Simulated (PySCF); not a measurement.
scandium atom (Sc), doublet.

Here is a job for PySCF.
```python
from pyscf import gto, scf, dft

mol = gto.Mole()
mol.atom = '''
    Sc    0.00000000    0.00000000    0.00000000
'''
mol.basis = '6-31g'
mol.spin = 1
mol.verbose = 4
mol.build()

mf = dft.UKS(mol)
mf.xc = 'm062x'
mf.kernel()
mf.analyze()
```

Question: What is the computed <S^2> (M062X/6-31G (PySCF))?

Answer: 0.753

Question: Give the HOMO energy at the level M062X/6-31G.

Answer: -5.23 eV

Question: What dipole moment does M062X/6-31G give?

Answer: 0.00 D

Question: What number of basis functions does M062X/6-31G give?

Answer: 27

Question: What total energy does M062X/6-31G give?

Answer: -20695.4628 eV

These values belong to the state on which the SCF converged, which isn't shown to be the lowest.
